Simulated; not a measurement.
Values are calculated unless marked as measured or tabulated.
Problem. Ionisation ladder of polonium, from Po20+ to Po23+. Each ion is in the ground configuration listed by NIST, and IE = E(next ion) - E(this ion). Level of theory: non-relativistic Kohn-Sham, PBE, spin-unpolarised, spherical densities, point nucleus; relativity is left out, which matters for an element this heavy (a radial shooting solver on a logarithmic mesh with Libxc functionals).

species           configuration  IE, Delta-SCF (eV)  -e(HOMO) (eV)  HOMO  <r> HOMO (bohr)
Po20+    [Kr] 4d10 4f14 5s2 5p2              506.36         492.96    5p            0.842
Po21+    [Kr] 4d10 4f14 5s2 5p1                   ?         519.80    5p            0.834
Po22+        [Kr] 4d10 4f14 5s2              604.69         590.61    5s            0.802
Po23+        [Kr] 4d10 4f14 5s1                   ?         618.84    5s            0.796

Estimate the withheld Delta-SCF values.

Solution. Po21+: 533.33 eV (NIST 590); Po23+: 633.11 eV (NIST 700).

Beside tabulated values, note that spin-unpolarised runs miss the spin-polarisation part of the exchange energy of open shells.

Cost: 5 timed runs behind this needed 0.12 to 4.9 s of wall time each (median 0.13 s), on one thread (processor not recorded).
